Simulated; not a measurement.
Problem. Coulomb parameter of the 5d shell of the mercury ion Hg2+ in the model configuration [Xe] 4f14 5d9 6s1, as a second difference U = [E(n + 1) + E(n - 1) - 2 E(n)] / (1)^2 with all orbitals relaxed. "Bare": the charge of the atom changes with n. "Screened": the 6s shell takes up the change at fixed total charge, which measures U(5d,5d) + U(6s,6s) - 2 U(5d,6s). All-electron calculation, Dirac Kohn-Sham, PBE, spin-unpolarised, spherical densities, point nucleus; open shells are shared between the two j in proportion to 2j + 1. Program: a radial shooting solver on a logarithmic mesh with Libxc functionals. Estimate both.

Solution. U(bare) = 13.344 eV, U(screened by 6s) = 1.449 eV.

Timing: 5 timed runs behind this needed 0.16 to 0.17 s of wall time each (median 0.17 s), on one thread of Arm Neoverse V2. The hosts were shared, so the times are rough.
